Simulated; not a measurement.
Relaxation of Ge2H6O2 (intended: SMILES [OH][GeH2][GeH2][OH]; all coordinates scaled by 1.20). Method: PBE0/def2-TZVP, restricted.

Input:
```yaml
crystal:
  periodic: [false, false, false]
  atoms:
    - { symbol: O, position_ang: [2.6006, 0.9044, -0.1505] }
    - { symbol: Ge, position_ang: [1.2995, -0.7948, 0.0145] }
    - { symbol: Ge, position_ang: [-1.3829, -0.0107, -0.6483] }
    - { symbol: O, position_ang: [-2.0177, 1.5514, 0.6799] }
    - { symbol: H, position_ang: [2.1512, 1.6983, 0.611] }
    - { symbol: H, position_ang: [1.3401, -1.44, 1.7585] }
    - { symbol: H, position_ang: [1.8636, -2.1255, -1.1561] }
    - { symbol: H, position_ang: [-2.5172, -1.4745, -0.4738] }
    - { symbol: H, position_ang: [-1.4302, 0.6091, -2.4012] }
    - { symbol: H, position_ang: [-1.9069, 1.0822, 1.766] }
basis:
  gaussian: { orbitals: def2-TZVP }
hamiltonian:
  xc: pbe0
magnetization:
  spin_polarized: false
relax:
  f_tol: 0.004
  max_steps: 150
  escape_saddle: false
```

Output:

```
[...]
integrals: 0.14 GiB planned
1368 factors; their error is unknown
mean field: 1.33 GiB planned
mean field -117212.66733031 eV, -4307.4860747896 hartree, gradient 1.4e-5 eV, S^2 0.000000; 0 other end points of the search recorded, 0 dependent functions left out
the calculation of the forces begins
reference -117212.66736255 eV, -4307.4860759742 hartree; 43, 43 occupied and 151, 151 virtual orbitals, 1368 factors
relax step  31: F+E_penalty+E_count = -117212.66733031 eV  Δ(F+E_penalty+E_count) = +1.468e-3 eV  max|allowed force component| = 4.039e-1 eV/Å  Δτ_max = 0.0582 Å  (30 SCF iters, rejected (line search))
these checks for a lower state are left out or cut short: starts, cluster_reference, orbital_swaps, neighbouring_geometries, increment
integrals: 0.14 GiB planned
1368 factors; their error is unknown
mean field: 1.34 GiB planned
mean field -117212.66921717 eV, -4307.4861441302 hartree, gradient 1.4e-5 eV, S^2 0.000000; 0 other end points of the search recorded, 0 dependent functions left out
the calculation of the forces begins
reference -117212.66924935 eV, -4307.4861453128 hartree; 43, 43 occupied and 151, 151 virtual orbitals, 1368 factors
relax step  32: F+E_penalty+E_count = -117212.66921717 eV  Δ(F+E_penalty+E_count) = -4.192e-4 eV  max|allowed force component| = 2.497e-2 eV/Å  Δτ_max = 0.0291 Å  (31 SCF iters, accepted)
these checks for a lower state are left out or cut short: starts, cluster_reference, orbital_swaps, neighbouring_geometries, increment
integrals: 0.14 GiB planned
1368 factors; their error is unknown
mean field: 1.33 GiB planned
mean field -117212.66944820 eV, -4307.4861526206 hartree, gradient 1.4e-5 eV, S^2 0.000000; 0 other end points of the search recorded, 0 dependent functions left out
the calculation of the forces begins
reference -117212.66948039 eV, -4307.4861538036 hartree; 43, 43 occupied and 151, 151 virtual orbitals, 1368 factors
relax step  33: F+E_penalty+E_count = -117212.66944820 eV  Δ(F+E_penalty+E_count) = -2.310e-4 eV  max|allowed force component| = 6.947e-3 eV/Å  Δτ_max = 0.0298 Å  (31 SCF iters, accepted)
these checks for a lower state are left out or cut short: starts, cluster_reference, orbital_swaps, neighbouring_geometries, increment
integrals: 0.14 GiB planned
1368 factors; their error is unknown
mean field: 1.33 GiB planned
mean field -117212.57568243 eV, -4307.4827067919 hartree, gradient 1.5e-5 eV, S^2 0.000000; 0 other end points of the search recorded, 0 dependent functions left out
the calculation of the forces begins
reference -117212.57571481 eV, -4307.4827079820 hartree; 43, 43 occupied and 151, 151 virtual orbitals, 1368 factors
relax step  34: F+E_penalty+E_count = -117212.57568243 eV  Δ(F+E_penalty+E_count) = +9.377e-2 eV  max|allowed force component| = 1.488e0 eV/Å  Δτ_max = 0.0605 Å  (31 SCF iters, rejected (line search))
these checks for a lower state are left out or cut short: starts, cluster_reference, orbital_swaps, neighbouring_geometries, increment
integrals: 0.14 GiB planned
1368 factors; their error is unknown
mean field: 1.33 GiB planned
mean field evaluation 256: about -117212.6694 eV, gradient 2.8e-1 eV
mean field -117212.66951822 eV, -4307.4861551937 hartree, gradient 1.3e-5 eV, S^2 0.000000; 0 other end points of the search recorded, 0 dependent functions left out
the calculation of the forces begins
reference -117212.66955042 eV, -4307.4861563770 hartree; 43, 43 occupied and 151, 151 virtual orbitals, 1368 factors
relax step  35: F+E_penalty+E_count = -117212.66951822 eV  Δ(F+E_penalty+E_count) = -7.002e-5 eV  max|allowed force component| = 1.457e-3 eV/Å  Δτ_max = 0.0160 Å  (31 SCF iters, accepted)
these checks for a lower state are left out or cut short: starts, cluster_reference, orbital_swaps, neighbouring_geometries, increment
integrals: 0.14 GiB planned
1368 factors; their error is unknown
mean field: 1.33 GiB planned
mean field -117212.66947604 eV, -4307.4861536437 hartree, gradient 1.3e-5 eV, S^2 0.000000; 0 other end points of the search recorded, 0 dependent functions left out
the calculation of the forces begins
reference -117212.66950825 eV, -4307.4861548273 hartree; 43, 43 occupied and 151, 151 virtual orbitals, 1368 factors
relax step  36: F+E_penalty+E_count = -117212.66947604 eV  Δ(F+E_penalty+E_count) = +4.218e-5 eV  max|allowed force component| = 5.084e-2 eV/Å  Δτ_max = 0.0277 Å  (31 SCF iters, rejected (line search))
these checks for a lower state are left out or cut short: starts, cluster_reference, orbital_swaps, neighbouring_geometries, increment
integrals: 0.14 GiB planned
1368 factors; their error is unknown
mean field: 1.34 GiB planned
mean field -117212.66953920 eV, -4307.4861559645 hartree, gradient 1.3e-5 eV, S^2 0.000000; 0 other end points of the search recorded, 0 dependent functions left out
the calculation of the forces begins
reference -117212.66957140 eV, -4307.4861571480 hartree; 43, 43 occupied and 151, 151 virtual orbitals, 1368 factors
relax step  37: F+E_penalty+E_count = -117212.66953920 eV  Δ(F+E_penalty+E_count) = -2.097e-5 eV  max|allowed force component| = 1.011e-2 eV/Å  Δτ_max = 0.0135 Å  (32 SCF iters, accepted)
these checks for a lower state are left out or cut short: starts, cluster_reference, orbital_swaps, neighbouring_geometries, increment
integrals: 0.14 GiB planned
1368 factors; their error is unknown
mean field: 1.33 GiB planned
mean field -117212.66954719 eV, -4307.4861562584 hartree, gradient 1.3e-5 eV, S^2 0.000000; 0 other end points of the search recorded, 0 dependent functions left out
the calculation of the forces begins
reference -117212.66957940 eV, -4307.4861574420 hartree; 43, 43 occupied and 151, 151 virtual orbitals, 1368 factors
relax step  38: F+E_penalty+E_count = -117212.66954719 eV  Δ(F+E_penalty+E_count) = -7.999e-6 eV  max|allowed force component| = 8.183e-3 eV/Å  Δτ_max = 0.0099 Å  (32 SCF iters, accepted)
these checks for a lower state are left out or cut short: starts, cluster_reference, orbital_swaps, neighbouring_geometries, increment
integrals: 0.14 GiB planned
1368 factors; their error is unknown
mean field: 1.34 GiB planned
mean field -117212.66955040 eV, -4307.4861563761 hartree, gradient 1.2e-5 eV, S^2 0.000000; 0 other end points of the search recorded, 0 dependent functions left out
the calculation of the forces begins
reference -117212.66958260 eV, -4307.4861575596 hartree; 43, 43 occupied and 151, 151 virtual orbitals, 1368 factors
relax step  39: F+E_penalty+E_count = -117212.66955040 eV  Δ(F+E_penalty+E_count) = -3.201e-6 eV  max|allowed force component| = 4.366e-3 eV/Å  Δτ_max = 0.0022 Å  (25 SCF iters, accepted)
these checks for a lower state are left out or cut short: starts, cluster_reference, orbital_swaps, neighbouring_geometries, increment
integrals: 0.14 GiB planned
1368 factors; their error is unknown
mean field: 1.33 GiB planned
mean field evaluation 288: about -117212.1269 eV, gradient 2.8e-1 eV
mean field -117212.66955159 eV, -4307.4861564200 hartree, gradient 1.1e-5 eV, S^2 0.000000; 0 other end points of the search recorded, 0 dependent functions left out
the calculation of the forces begins
reference -117212.66958380 eV, -4307.4861576037 hartree; 43, 43 occupied and 151, 151 virtual orbitals, 1368 factors
relax step  40: F+E_penalty+E_count = -117212.66955159 eV  Δ(F+E_penalty+E_count) = -1.196e-6 eV  max|allowed force component| = 1.697e-4 eV/Å  Δτ_max = 0.0010 Å  (22 SCF iters, accepted)
integrals: 0.14 GiB planned
1368 factors; their error is unknown
mean field: 1.33 GiB planned
mean field -117212.66955159 eV, -4307.4861564200 hartree, gradient 1.1e-5 eV, S^2 0.000000; 1 other end points of the search recorded, 0 dependent functions left out
the calculation of the forces begins
reference -117212.66958380 eV, -4307.4861576037 hartree; 43, 43 occupied and 151, 151 virtual orbitals, 1368 factors
Total energy: -117212.66958380 eV, -4307.4861576037 hartree
Atom 0 at     1.915622     0.660041     0.629092 Å, force    -0.000032    -0.000007     0.000071 eV/Å
Atom 1 at     1.213538    -0.826590    -0.058251 Å, force     0.000062     0.000057     0.000006 eV/Å
Atom 2 at    -1.118231    -0.204273    -0.384623 Å, force     0.000051     0.000133     0.000039 eV/Å
Atom 3 at    -1.022823     1.360836     0.501942 Å, force     0.000074    -0.000148    -0.000104 eV/Å
Atom 4 at     1.208804     1.285178     0.829560 Å, force    -0.000100     0.000116     0.000139 eV/Å
Atom 5 at     1.393389    -1.985461     0.941221 Å, force     0.000071    -0.000142    -0.000012 eV/Å
Atom 6 at     1.964111    -1.151607    -1.361318 Å, force     0.000170    -0.000058    -0.000163 eV/Å
Atom 7 at    -2.178903    -1.101359     0.287805 Å, force    -0.000169     0.000022     0.000053 eV/Å
Atom 8 at    -1.555346     0.071193    -1.839260 Å, force    -0.000144    -0.000121    -0.000019 eV/Å
Atom 9 at    -1.820061     1.891941     0.453832 Å, force     0.000018     0.000148    -0.000010 eV/Å
Dipole moment:    -0.567445    -0.110700    -0.193747 e Å
```

Vibrations at the relaxed geometry, end of the output:

```
Atom 1 at     1.213538    -0.826591    -0.058251 Å, force     0.000134     0.000056     0.000075 eV/Å
Atom 2 at    -1.118231    -0.204273    -0.384623 Å, force    -0.000000     0.000155     0.000005 eV/Å
Atom 3 at    -1.022823     1.360836     0.501942 Å, force     0.000071    -0.000124    -0.000041 eV/Å
Atom 4 at     1.208804     1.285178     0.829560 Å, force    -0.000141     0.000045     0.000083 eV/Å
Atom 5 at     1.393389    -1.985461     0.941221 Å, force     0.000073    -0.000165     0.000002 eV/Å
Atom 6 at     1.964111    -1.151607    -1.361318 Å, force     0.000157    -0.000031    -0.000179 eV/Å
Atom 7 at    -2.178903    -1.101359     0.287805 Å, force    -0.000160     0.000035     0.000053 eV/Å
Atom 8 at    -1.555346     0.071194    -1.839260 Å, force    -0.000151    -0.000121    -0.000027 eV/Å
Atom 9 at    -1.820061     1.891941     0.453832 Å, force     0.000026     0.000134    -0.000037 eV/Å
Dipole moment:    -0.567445    -0.110699    -0.193747 e Å
Vibrations: 18.30 119.53 128.11 205.45 268.93 351.87 368.69 513.31 643.12 657.28 663.69 703.52 736.88 745.60 869.02 890.26 917.57 1043.70 2120.25 2123.05 2137.04 2149.25 3815.86 3901.48 cm⁻¹, zero-point energy 1.617483 eV
```

Outcome: the intended bonds are there; very flat minimum (lowest mode 18 cm⁻¹; its symmetry is not resolved). Bonds are judged by distance (1.2 times the sum of covalent radii, 1.32 for bridging hydrogen, 1.5 where pieces are held stiffly; atoms across a flat four-ring of two O, N, S or halogen bridges, and doubly bridged s-block atoms, are not joined).
